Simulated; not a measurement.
Reactions of C$_{2}$H$_{7}$BO$_{2}$S, SMILES `BSC(O)OC`.

Isolated molecules relaxed with PBE0-D4/def2-TZVP; ΔE leaves out vibrations. CCSD(T)/CBS is the MP2 limit (def2-TZVPP, def2-QZVPP) plus CCSD(T) − MP2 in def2-TZVPP, frozen cores. This one scheme is used for every species. DFT in def2-TZVPP. For As, Se outer-core shells are correlated without core-valence functions, which leaves a few kJ/mol of doubt a bond. Scalar relativity is left out up to krypton. Each species was taken in one conformer, which may not be the lowest.

```tsv
reaction	PBE-D4 (kJ/mol)
`BSC(O)OC` + H₂Se → `B[SeH]` + `COC(O)S`	25
`BSC(O)OC` + `C#CC[SiH3]` → `BC([SiH3])C#C` + `COC(O)S`	99
`BSC(O)OC` + `[CH3][Al]([CH3])[NH2]` → `B[NH][Al]([CH3])[CH3]` + `COC(O)S`	-11
`BSC(O)OC` + `O[SiH2]F` → `BO[SiH2]F` + `COC(O)S`	-5
`BSC(O)OC` + `N[AsH2]` → `B[AsH]N` + `COC(O)S`	98
`BSC(O)OC` + `SC[SiH2]S` → `C[SiH](S)CS` + `BSC(O)O`	-85
`BSC(O)OC` + `CNN` → `CN(C)N` + `BSC(O)O`	-29
```

Question: Give the CCSD(T)/CBS values in the same order. (Best estimate.)

Answer: The calculation gave: 16, 90, -21, -22, 90, -87, -30 kJ/mol.

Largest T1 diagnostic: 0.014, for `B[AsH]N`.

Wall-clock times of runs on species here: PBE0-D4/def2-TZVP vibrational analysis (10 runs), 4.5 s to 3 min each. They ran on 2 to 4 threads of various AMD EPYC, Arm Neoverse and Intel Xeon processors (where recorded). Some shared hosts; development build.
